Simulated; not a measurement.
The samarium ion Sm4+, configuration [Xe] 4f4.

Calculated with a radial shooting solver on a logarithmic mesh with Libxc functionals: Dirac Kohn-Sham, BLYP, spin-unpolarised, spherical densities, point nucleus; open shells fill j = l - 1/2 first.

Energy parts (hartree):
part                       energy
total                 -10432.3316
kinetic                11314.5295
electron-nucleus      -25454.6493
Hartree                 3943.1783
exchange-correlation    -235.3901

Orbitals (lengths in bohr, moments of r in powers of bohr):
orbital  occ.  eigenvalue (hartree)   <1/r>      <r^4>      <r>      <r^2>  small-component weight
1s1/2       2             -1715.843   68.84  1.317e-06  0.02274  0.0007047                5.31e-02
2s1/2       2             -281.8607   16.36  0.0002113  0.09649    0.01105                1.17e-02
2p1/2       2             -267.2541   16.34  0.0001315  0.08073   0.008048                1.17e-02
2p3/2       4             -245.0945   14.56  0.0001696  0.08736   0.009291                1.09e-02
3s1/2       2             -63.30359   5.943   0.008334   0.2546    0.07420                3.66e-03
3p1/2       2             -57.02120   5.858   0.007633   0.2442    0.06937                3.60e-03
3p3/2       4             -52.53647   5.411   0.009239   0.2570    0.07658                3.37e-03
3d3/2       4             -41.64074   5.285   0.006803   0.2287    0.06161                3.25e-03
3d5/2       6             -40.66718   5.173   0.007218   0.2327    0.06363                3.19e-03
4s1/2       2             -14.11297   2.487     0.2054   0.5772     0.3760                1.16e-03
4p1/2       2             -11.70011   2.383     0.2350   0.5906     0.3968                1.09e-03
4p3/2       4             -10.70310   2.233     0.2831   0.6190     0.4356                1.01e-03
4d3/2       4              -6.72664   2.020     0.4059   0.6577     0.5013                8.56e-04
4d5/2       6              -6.54656   1.983     0.4306   0.6676     0.5163                8.36e-04
4f5/2       4              -1.90557   1.508      1.822   0.8440     0.8928                5.12e-04
4f7/2       0              -1.88140   1.495      1.893   0.8517     0.9096                5.05e-04
5s1/2       2              -3.18801  0.9955      5.899    1.343      2.021                2.72e-04
5p1/2       2              -2.48722  0.8966      8.873    1.475      2.450                2.26e-04
5p3/2       4              -2.32728  0.8464      10.73    1.548      2.696                2.08e-04

The highest occupied level is 4f5/2 at -51.853 eV. For comparison, the ionisation energy in NIST's Atomic Spectra Database is 62.7 eV (semi-empirical). In exact Kohn-Sham theory the highest level is minus the ionisation energy, but local and semilocal functionals leave it too shallow, through self-interaction and a potential that decays too fast; potentials with the right tail come closer. The density falls to 0.001 e/bohr^3 at r = 3.17 bohr. Summed over all electrons, <r^2> = 32.99 bohr^2, which gives a Langevin (diamagnetic) susceptibility term of -26.1 x 10^-6 cm^3/mol.

Beside tabulated values, note that spin-unpolarised runs miss the spin-polarisation part of the exchange energy of open shells.

The run behind this took 0.14 s of wall time on one thread (processor not recorded).
